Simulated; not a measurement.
[Fe(1,2-C2B9H11)2]2- (C₄H₂₂B₁₈Fe²⁻), 45 atoms. Hardware: 2 threads of AMD EPYC 7R13 on a shared host and a share (18 GiB) of an NVIDIA H100 80GB HBM3.

Correlated methods freeze 27 core orbitals; core or outer-core shells of Fe are correlated, in sets that lack core-valence functions. Single mean-field runs in def2-SVP, def2-TZVP are fitted with def2-universal-jkfit. A multiply charged anion in the gas phase is held together partly by the finite basis.

Question: How many basis functions does each of these runs have, and roughly what does it cost? BHLYP-D4/def2-TZVP, charge -2 singlet, energy, from earlier orbitals; PBE-D4/def2-SVP, charge -2 singlet, energy, from earlier orbitals; PBE-D4/def2-TZVP, charge -2 singlet, energy and forces, from earlier orbitals; PBE0-D4/def2-TZVP, charge -2 singlet, energy, from earlier orbitals; MP2/def2-SVP, charge -2 singlet, energy, from earlier orbitals; RPA@PBE/def2-SVP, charge -2 singlet, energy, from earlier orbitals; PBE0-D4/def2-SVP, charge -2 singlet, energy with a search over starts; PBE0-D4/def2-SVP, charge -2 singlet, energy, from earlier orbitals; r2SCAN-D4/def2-TZVP, charge -2 singlet, energy, from earlier orbitals; r2SCAN-D4/def2-SVP, charge -2 singlet, relaxation, 5 steps.

Answer: Other jobs shared the machine, so times can vary by a factor of up to 3.

```json
{"run": "PBE-D4/def2-SVP, charge -2 singlet, energy, from earlier orbitals", "functions": "449", "fitting or Cholesky vectors": "2310", "wall time": "3.5 s", "peak host memory (GiB)": "0.86"}
{"run": "PBE0-D4/def2-SVP, charge -2 singlet, energy, from earlier orbitals", "functions": "449", "fitting or Cholesky vectors": "2310", "wall time": "3.6 s", "peak host memory (GiB)": "0.86"}
{"run": "PBE0-D4/def2-SVP, charge -2 singlet, energy with a search over starts", "functions": "449", "fitting or Cholesky vectors": "2310", "wall time": "4.2 s", "peak host memory (GiB)": "0.88"}
{"run": "PBE0-D4/def2-TZVP, charge -2 singlet, energy, from earlier orbitals", "functions": "859", "fitting or Cholesky vectors": "2310", "wall time": "6 s", "peak host memory (GiB)": "1.1"}
{"run": "MP2/def2-SVP, charge -2 singlet, energy, from earlier orbitals", "functions": "449", "fitting or Cholesky vectors": "4627", "wall time": "6 s", "peak host memory (GiB)": "1.1"}
{"run": "PBE-D4/def2-TZVP, charge -2 singlet, energy and forces, from earlier orbitals", "functions": "859", "fitting or Cholesky vectors": "2310", "wall time": "7.5 s", "peak host memory (GiB)": "1.2"}
{"run": "r2SCAN-D4/def2-TZVP, charge -2 singlet, energy, from earlier orbitals", "functions": "859", "fitting or Cholesky vectors": "2310", "wall time": "8 s", "peak host memory (GiB)": "1.1"}
{"run": "RPA@PBE/def2-SVP, charge -2 singlet, energy, from earlier orbitals", "functions": "449", "fitting or Cholesky vectors": "4627", "wall time": "8.5 s", "peak host memory (GiB)": "3.3"}
{"run": "BHLYP-D4/def2-TZVP, charge -2 singlet, energy, from earlier orbitals", "functions": "859", "fitting or Cholesky vectors": "2310", "wall time": "9 s", "peak host memory (GiB)": "1.1"}
{"run": "r2SCAN-D4/def2-SVP, charge -2 singlet, relaxation, 5 steps", "functions": "449", "fitting or Cholesky vectors": "2310", "wall time": "29 s", "peak host memory (GiB)": "0.95"}
```
